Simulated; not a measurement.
Program: an electronic-structure code. Geometries: PBE0-D4/def2-TZVP. ΔE: electronic, gas phase. CCSD(T)/CBS adds triple-zeta CCSD(T) − MP2 to the extrapolated MP2 energy (def2 sets, frozen cores). This one scheme is used for every species. Functionals use def2-TZVPP. For Se outer-core shells are correlated without core-valence functions, which leaves a few kJ/mol of doubt a bond. Scalar relativity is left out up to krypton. Each species was taken in one conformer, which may not be the lowest.

Reaction (substitution at a C–O bond): `O=COC[SiH2]S` + H₂Se → `S[SiH2]C[SeH]` + `O=CO`

`O=COC[SiH2]S`:

Z-matrix (Å, degrees):
```
C
Si 1 1.892
O 1 1.438 2 111.1
H 1 1.093 2 110.5 3 122.3
H 1 1.091 2 110.4 3 -117.3
S 2 2.140 1 105.6 3 -169.6
H 2 1.483 1 109.3 3 -47.7
H 2 1.485 1 110.6 3 72.5
C 3 1.332 1 116.1 2 91.0
H 6 1.342 2 94.0 1 -147.0
O 9 1.196 3 126.0 1 0.2
H 9 1.099 3 108.9 1 179.9
```

H₂Se:

Z-matrix (Å, degrees):
```
Se
H 1 1.467
H 1 1.467 2 91.2
```

`S[SiH2]C[SeH]`:

```xyz
10

S    -0.580    2.622   -0.029
Si   -0.236    0.651   -0.786
C     0.340   -0.523    0.555
Se    0.314   -2.341   -0.179
H    -1.654    2.274    0.700
H     0.826    0.815   -1.806
H    -1.470    0.107   -1.409
H    -0.290   -0.475    1.443
H     1.363   -0.269    0.832
H     1.388   -2.861    0.678
```

`O=CO`:

Cartesian coordinates in Å:
```
O 0.560 -1.142 0.408
C 0.416 -0.030 -0.003
O -0.759 0.575 -0.190
H 1.233 0.651 -0.284
H -1.450 -0.054 0.068
```

Is it downhill or uphill in electronic energy at CCSD(T)/CBS, and by how much? (An estimate is asked.)

Computed: Downhill: ΔE = -55.1 kJ/mol.

What do these levels give: PBE-D4, PBE0-D4, ωB97X-V, B2PLYP, r2SCAN, PBE0, CCSD/def2-TZVPP, CCSD(T)/def2-TZVPP, HF/def2-QZVPP, MP2/def2-QZVPP, SCS-MP2/def2-QZVPP, HF/CBS(def2)? (Best estimate.)

The calculation gave: PBE-D4 -51.5, PBE0-D4 -53.7, ωB97X-V -47.5, B2PLYP -51.7, r2SCAN -49.5, PBE0 -53.8, CCSD/def2-TZVPP -53.4, CCSD(T)/def2-TZVPP -53.5, HF/def2-QZVPP -47.0, MP2/def2-QZVPP -63.7, SCS-MP2/def2-QZVPP -58.9, HF/CBS(def2) -47.0 kJ/mol.

Largest T1 diagnostic among the species: 0.016.

In def2-TZVPP, CCSD(T) changes the Hartree–Fock value by −6.1 kJ/mol (the triples alone add −0.1 kJ/mol) and MP2 changes it by −15.6 kJ/mol.

Wall-clock times of runs on species here (3 to 12 atoms): PBE-D4/def2-TZVPP single point (4 runs), 0.8 to 3.2 s each on 2 to 4 threads, plus one NVIDIA H100 GPU for one of the runs; wB97X-V/def2-TZVPP single point (4 runs), 1.3 to 9.5 s each on 2 to 4 threads, plus one NVIDIA H100 GPU for one of the runs; PBE0-D4/def2-TZVP relaxation (4 runs), 3.7 to 69 s each on 2 to 4 threads, plus one NVIDIA H100 GPU for one of the runs; CCSD(T)/def2-QZVPP single point (2 runs), 7.5 s to 8 min each on 2 threads. They ran on various AMD EPYC and Arm Neoverse processors. The hosts and some GPUs were shared, so the times are rough. The program was a development build.
